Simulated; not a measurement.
## Molecular dynamics of CH₉NSSi

input.yaml

```yaml
crystal:
  periodic: [false, false, false]
  atoms:
    - { symbol: Si, position_ang: [0.055215, -0.654505, 0.507511] }
    - { symbol: S, position_ang: [2.303266, 1.053227, 0.915808] }
    - { symbol: H, position_ang: [1.204383, -1.421296, 0.044369] }
    - { symbol: H, position_ang: [-0.343121, 0.085291, 1.698108] }
    - { symbol: "N", position_ang: [-1.261617, -1.718955, 0.2535] }
    - { symbol: H, position_ang: [0.800501, 0.859033, -0.224246] }
    - { symbol: C, position_ang: [-0.128642, 0.874348, -1.068437] }
    - { symbol: H, position_ang: [1.728138, 1.996595, 1.67144] }
    - { symbol: H, position_ang: [-1.231456, -2.50583, -0.365187] }
    - { symbol: H, position_ang: [-2.17134, -1.582263, 0.649188] }
    - { symbol: H, position_ang: [-0.470149, 1.885609, -0.852028] }
    - { symbol: H, position_ang: [0.516743, 0.866077, -1.945532] }
    - { symbol: H, position_ang: [-1.00192, 0.262668, -1.284395] }
magnetization:
  spin_polarized: true
basis:
  gaussian: { orbitals: def2-SVP }
hamiltonian:
  xc: hf
md:
  timestep: 0.5
  n_steps: 200
  ensemble: nve
  temperature: 300.0
  initial_velocities: maxwell_boltzmann
  seed: 11442
```

Launched with:

```bash
$ dft run input.yaml --threads 2 --pin off --max-ram 3072MiB --backend cpu --events-out ev --progress --plain --runs-dir out
```

It starts at the highest image of a converged band. Of that band: Neighbouring images differ by up to 3.0 eV, so the band resolves the path poorly. A vibrational analysis at the climbing image gives 2 clearly imaginary modes (989i, 117i cm⁻¹): a point of higher order, so a lower path passes nearby.

Output, in part (one step line in 7, the closing report, with atoms numbered from 0):

```
md step     0: t =     0.00 fs  T =   300.0 K  F+E_penalty+E_count = -21324.16425630 eV  E_kin = 0.426558 eV  conserved = -21323.73769830 eV  (30 SCF iters)
md step     7: t =     3.50 fs  T =   192.1 K  F+E_penalty+E_count = -21324.00900577 eV  E_kin = 0.273160 eV  conserved = -21323.73584532 eV  (25 SCF iters)
md step    14: t =     7.00 fs  T =   178.6 K  F+E_penalty+E_count = -21323.98994107 eV  E_kin = 0.253977 eV  conserved = -21323.73596438 eV  (26 SCF iters)
md step    21: t =    10.50 fs  T =   181.8 K  F+E_penalty+E_count = -21323.99496164 eV  E_kin = 0.258556 eV  conserved = -21323.73640528 eV  (26 SCF iters)
md step    28: t =    14.00 fs  T =   220.7 K  F+E_penalty+E_count = -21324.05073069 eV  E_kin = 0.313819 eV  conserved = -21323.73691155 eV  (25 SCF iters)
md step    35: t =    17.50 fs  T =   233.7 K  F+E_penalty+E_count = -21324.06836385 eV  E_kin = 0.332330 eV  conserved = -21323.73603421 eV  (26 SCF iters)
md step    42: t =    21.00 fs  T =   323.5 K  F+E_penalty+E_count = -21324.19660069 eV  E_kin = 0.459967 eV  conserved = -21323.73663340 eV  (26 SCF iters)
md step    49: t =    24.50 fs  T =   349.2 K  F+E_penalty+E_count = -21324.23285358 eV  E_kin = 0.496562 eV  conserved = -21323.73629148 eV  (28 SCF iters)
md step    56: t =    28.00 fs  T =   408.7 K  F+E_penalty+E_count = -21324.31740733 eV  E_kin = 0.581093 eV  conserved = -21323.73631418 eV  (27 SCF iters)
md step    63: t =    31.50 fs  T =   444.1 K  F+E_penalty+E_count = -21324.36772221 eV  E_kin = 0.631397 eV  conserved = -21323.73632548 eV  (27 SCF iters)
md step    70: t =    35.00 fs  T =   525.4 K  F+E_penalty+E_count = -21324.48401684 eV  E_kin = 0.747012 eV  conserved = -21323.73700520 eV  (28 SCF iters)
md step    77: t =    38.50 fs  T =   565.7 K  F+E_penalty+E_count = -21324.54017869 eV  E_kin = 0.804276 eV  conserved = -21323.73590300 eV  (28 SCF iters)
md step    84: t =    42.00 fs  T =   664.8 K  F+E_penalty+E_count = -21324.68146902 eV  E_kin = 0.945218 eV  conserved = -21323.73625129 eV  (28 SCF iters)
md step    91: t =    45.50 fs  T =   751.6 K  F+E_penalty+E_count = -21324.80486337 eV  E_kin = 1.068606 eV  conserved = -21323.73625740 eV  (28 SCF iters)
md step    98: t =    49.00 fs  T =   925.5 K  F+E_penalty+E_count = -21325.05267722 eV  E_kin = 1.315985 eV  conserved = -21323.73669200 eV  (28 SCF iters)
md step   105: t =    52.50 fs  T =  1039.2 K  F+E_penalty+E_count = -21325.21375762 eV  E_kin = 1.477540 eV  conserved = -21323.73621740 eV  (29 SCF iters)
md step   112: t =    56.00 fs  T =  1184.1 K  F+E_penalty+E_count = -21325.41995944 eV  E_kin = 1.683597 eV  conserved = -21323.73636210 eV  (27 SCF iters)
md step   119: t =    59.50 fs  T =  1339.9 K  F+E_penalty+E_count = -21325.64166813 eV  E_kin = 1.905113 eV  conserved = -21323.73655484 eV  (28 SCF iters)
md step   126: t =    63.00 fs  T =  1420.6 K  F+E_penalty+E_count = -21325.75616641 eV  E_kin = 2.019863 eV  conserved = -21323.73630330 eV  (29 SCF iters)
md step   133: t =    66.50 fs  T =  1429.9 K  F+E_penalty+E_count = -21325.76945457 eV  E_kin = 2.033174 eV  conserved = -21323.73628009 eV  (28 SCF iters)
md step   140: t =    70.00 fs  T =  1480.1 K  F+E_penalty+E_count = -21325.84179080 eV  E_kin = 2.104493 eV  conserved = -21323.73729786 eV  (28 SCF iters)
md step   147: t =    73.50 fs  T =  1370.6 K  F+E_penalty+E_count = -21325.68455274 eV  E_kin = 1.948859 eV  conserved = -21323.73569340 eV  (34 SCF iters)
md step   154: t =    77.00 fs  T =  1389.6 K  F+E_penalty+E_count = -21325.71160300 eV  E_kin = 1.975820 eV  conserved = -21323.73578304 eV  (26 SCF iters)
md step   161: t =    80.50 fs  T =  1614.3 K  F+E_penalty+E_count = -21326.03177697 eV  E_kin = 2.295293 eV  conserved = -21323.73648421 eV  (26 SCF iters)
md step   168: t =    84.00 fs  T =  2005.6 K  F+E_penalty+E_count = -21326.58814330 eV  E_kin = 2.851699 eV  conserved = -21323.73644447 eV  (26 SCF iters)
md step   175: t =    87.50 fs  T =  2445.3 K  F+E_penalty+E_count = -21327.21358546 eV  E_kin = 3.476843 eV  conserved = -21323.73674239 eV  (25 SCF iters)
md step   182: t =    91.00 fs  T =  2717.5 K  F+E_penalty+E_count = -21327.60124053 eV  E_kin = 3.863908 eV  conserved = -21323.73733264 eV  (25 SCF iters)
md step   189: t =    94.50 fs  T =  2662.6 K  F+E_penalty+E_count = -21327.52291457 eV  E_kin = 3.785893 eV  conserved = -21323.73702195 eV  (26 SCF iters)
md step   196: t =    98.00 fs  T =  2382.3 K  F+E_penalty+E_count = -21327.12332799 eV  E_kin = 3.387325 eV  conserved = -21323.73600291 eV  (27 SCF iters)
md step   200: t =   100.00 fs  T =  2270.0 K  F+E_penalty+E_count = -21326.96463881 eV  E_kin = 3.227565 eV  conserved = -21323.73707391 eV  (52 SCF iters)
Total energy: -21326.96463881 eV, -783.7514945406 hartree
Atom 0 at     0.568297    -1.083016     1.388291 Å, force     0.057770     1.312037    -2.211345 eV/Å
Atom 1 at     2.126213     0.736842     1.029254 Å, force    -1.801485    -1.703598     0.564616 eV/Å
Atom 2 at     1.443709    -2.299808     1.323994 Å, force    -0.303354     0.416738    -0.601507 eV/Å
Atom 3 at     0.152400    -1.147490     2.803708 Å, force    -0.489797     0.541782    -0.183778 eV/Å
Atom 4 at    -0.843725    -0.966799     0.136235 Å, force     1.542318    -0.760899     2.203327 eV/Å
Atom 5 at    -0.517738     2.380152    -2.261114 Å, force     0.347330     0.310967    -0.271508 eV/Å
Atom 6 at    -1.086080     1.675804    -2.859585 Å, force    -0.684381     0.258641     0.660134 eV/Å
Atom 7 at     1.345144     1.734679     1.490388 Å, force     0.101944    -0.326820    -0.142094 eV/Å
Atom 8 at    -0.870895    -1.615875    -0.652224 Å, force     0.280374     0.489978     0.698411 eV/Å
Atom 9 at    -1.764692    -0.941354     0.572733 Å, force     0.603011     0.009189    -0.325507 eV/Å
Atom 10 at    -1.185960     0.810059    -2.208368 Å, force    -0.383639    -0.164410    -0.135413 eV/Å
Atom 11 at    -2.063109     2.143425    -3.093707 Å, force     0.483942    -0.497140     0.080731 eV/Å
Atom 12 at    -0.569800     1.382397    -3.760061 Å, force     0.245967     0.113535    -0.336069 eV/Å
Dipole moment:    -0.546423    -0.392297     0.180130 e Å
```

The run went to its last step. The conserved energy stayed within 0.18 meV per atom of its start (net change 0.048 meV per atom), so the integration is sound. The system heated up, since it started high on the potential surface and ran downhill. A run of 0.1 ps of so small a system gives no equilibrium averages. The orbitals stay closed-shell, which can raise the energy where a bond breaks towards radicals; this wasn't checked here.

The step under study would form Si1–C7, S2–H6 and break Si1–S2, H6–C7. These pairs go: Si1–C7 2.20 → 5.33 Å, S2–H6 1.90 → 4.53 Å, Si1–S2 2.85 → 2.42 Å, H6–C7 1.26 → 1.09 Å. In the last frame they stand as before the step (other bonds may differ from the relaxed reactants and products). It ends as CH4 + H5NSSi. Pairs count as bonded within 1.25 times the sum of covalent radii (0.12 Å more for H–H).

Last frame:

```xyz
13
Properties=species:S:1:pos:R:3
Si 0.568 -1.083 1.388
S 2.126 0.737 1.029
H 1.444 -2.300 1.324
H 0.152 -1.147 2.804
N -0.844 -0.967 0.136
H -0.518 2.380 -2.261
C -1.086 1.676 -2.860
H 1.345 1.735 1.490
H -0.871 -1.616 -0.652
H -1.765 -0.941 0.573
H -1.186 0.810 -2.208
H -2.063 2.143 -3.094
H -0.570 1.382 -3.760
```

Run time: 8.7 min on 2 threads of Intel(R) Xeon(R) Processor @ 2.70GHz, on a shared host, peak memory 0.3 GiB.
